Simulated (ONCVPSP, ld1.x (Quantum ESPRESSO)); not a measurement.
## Pseudopotentials across the periodic table

Generated with ld1.x 7.5 (TM, RRKJ, ultrasoft, PAW), atompaw 4.2 or ONCVPSP 4.0.1. The cutoff is in Ry: for ld1.x and atompaw files where the sum of valence levels is converged to 10 mRy in a Bessel basis, for ONCV files where the hardest occupied wave has 1 mHa per electron of residual kinetic energy. The error is the largest all-electron minus pseudo excitation energy over each file’s own test configurations (ionisations up to +4, promotions, holes and added fractions of an electron), all of which were solved. The labels leave out finer settings (local radius, basis sizes, second energies), which also bear on the numbers. Spin-polarised tests are not counted. The rows are a selection from randomly drawn settings: files with unsolved tests, undetermined cutoffs or missed reference levels are left out.

A true bound ghost makes a file unfit for plane-wave use even where its test errors are small: the radial tests pick states by their node count and pass the ghost by.

| element | potential | cutoff (Ry) | largest error (meV) | bound ghosts |
| --- | --- | --- | --- | --- |
| N | ONCV, PBEsol, fully relativistic, rc 0.75/1.50 (sp), local s, core correction yes, reference 2s2 2p3, qcut 10.9/11.5, projectors 0/2 | 66 | +386 | none |
| Fe | ONCV, LDA (Perdew-Wang 92), scalar-relativistic, rc 1.20/1.15/1.35 (spd), local smoothed, core correction yes, reference 3s2 3p6 3d6 4s2, qcut 9.3/13.9/11.4, projectors 3/1/1 | 103 | +13 | none |
| Te | ONCV, PBEsol, scalar-relativistic, rc 1.80/2.20/2.20 (spd), local smoothed, core correction no, reference 5s2 5p3, qcut 3.2/4.1/3.9, projectors 2/2/2 | 50 | -38 | s |
| Ba | ONCV, BLYP, scalar-relativistic, rc 2.65/2.70/2.45 (spd), local smoothed, core correction yes, reference 5s2 5p6 6s1.5, qcut 5.9/6.2/3.7, projectors 2/2/3 | 19 | -6.3 | none |
| Bi | ONCV, LDA (Perdew-Wang 92), scalar-relativistic, rc 2.00/2.15/1.10 (spd), local smoothed, core correction yes, reference 5d10 6s2 6p3, qcut 2.7/3.3/7.8, projectors 2/2/3 | 80 | -22 | s, p, d |
| Po | TM, BLYP, scalar-relativistic, rc 1.85/1.80/1.20 (spd), local s, core correction yes, reference 5d10 6s2 6p4 | 100 | -192 | none |

Problem. Fill in the row for Ru: ONCV, PBE, scalar-relativistic, rc 1.65/1.20/1.60 (spd), local smoothed, core correction no, reference 4s2 4p6 4d7 5s1, qcut 8.7/8.1/6.6, projectors 2/2/2.

Solution. cutoff 71 Ry, largest error -1.7 meV, bound ghosts: none.

Problem. Fill in the row for Ra: ONCV, PBE, scalar-relativistic, rc 2.60/2.95/3.15 (spd), local smoothed, core correction yes, reference 6s2 6p6 7s2, qcut 5.4/5.9/2.8, projectors 2/2/2.

Solution. cutoff 18 Ry, largest error -112 meV, bound ghosts: none.

Time and hardware: 8 timed runs behind this took 3.6 to 6.2 s of wall time each (median 4.4 s), on one thread (processor not recorded).
